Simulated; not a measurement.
The gradient vanishes at this geometry of C3H4Cl (point group Cs).

```xyz
8

Cl     0.1900     2.0824     0.1276
C      1.2199    -0.3794     0.0262
C     -1.2584    -0.1686    -0.0594
C      0.1031     0.3303     0.0231
H      1.1649    -1.4591    -0.0383
H      2.1932     0.0888     0.0916
H     -1.7701    -0.1925    -1.0141
H     -1.8426    -0.3020     0.8432
```
Charge 0, spin multiplicity 2.

Question: A frequency calculation with PBE0-D3(BJ)/def2-TZVP, unrestricted as run follows. What does it show?

Answer: First-order saddle, 321i cm⁻¹. Harmonic wavenumbers (cm⁻¹): 321i, 309, 387, 438, 573, 649, 709, 920, 962, 1027, 1154, 1414 (the lowest ones). The lowest imaginary mode moves mainly H8, H7. Stepping along it and relaxing lowers the energy by 14.6 kcal/mol: the bonds are kept (that point against this one: C–C 1.38 against 1.32/1.45 Å; C–C–C–H torsions 0/180° against 0/97/180°: the twisted CH2 group turns into the plane, giving the delocalised 2-chloroallyl radical), and the point group is then C2v (minimum). The finite-difference Hessian keeps the D3 coordination weights fixed. At the final point <S²> = 0.79.
